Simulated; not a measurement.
Ge(H)2(Et)(OH) (C2H8GeO), SMILES C[CH2][GeH2][OH].

Coordinates come from a PBE-D3(BJ)/def2-SVP optimisation. This is a generated structure with no PubChem entry under its InChIKey; it may be hypothetical. Other conformers were not sampled.

Two levels are set side by side: PBE/def2-SVPD and PBE0/def2-SVPD. Energy differences of separate SCF runs at the same geometry; the states with an electron removed or added have multiplicity 2 and 2. Differences are taken from unrounded values.

| quantity | PBE0 |
|---|---|
| vertical ionisation energy (eV) | 9.93 |
| vertical singlet–triplet gap (eV) | 6.15 |

**Question.** What does PBE give, and how far is it from PBE0? (An estimate is asked for; the answer gives what the named calculation found.)

**Answer.** 
```tsv
quantity	PBE	PBE minus PBE0
vertical ionisation energy (eV)	9.54	-0.38
vertical singlet–triplet gap (eV)	5.67	-0.47
```
